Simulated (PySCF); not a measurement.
## Radial density of Cf⁹⁶⁺ (californium, charge +96)

UHF, 1s2, closed-shell 1S. All numbers are calculated (PySCF 2.14, the non-relativistic Hamiltonian (point nucleus), in an even-tempered Gaussian basis (15 s from 380 bohr⁻², ratio 2.2; 7 p from 570 bohr⁻², ratio 2.4; 4 d from 1700 bohr⁻², ratio 2.4; 3 f from 2600 bohr⁻², ratio 2.4; 3 g from 3900 bohr⁻², ratio 2.4)).

| r (bohr) | 4πr²ρ (e/bohr) |
| --- | --- |
| 0.000264 | 0.4932 |
| 0.000443 | 1.347 |
| 0.000746 | 3.592 |
| 0.00125 | 9.200 |
| 0.00211 | 22.01 |
| 0.00355 | 46.98 |
| 0.00597 | 82.77 |
| 0.0100 | 105.6 |
| 0.0169 | 78.44 |
| 0.0284 | 23.45 |
| 0.0478 | 1.518 |
| 0.0804 | 0.007184 |

A non-relativistic calculation at this Z misses sizeable relativistic shifts.
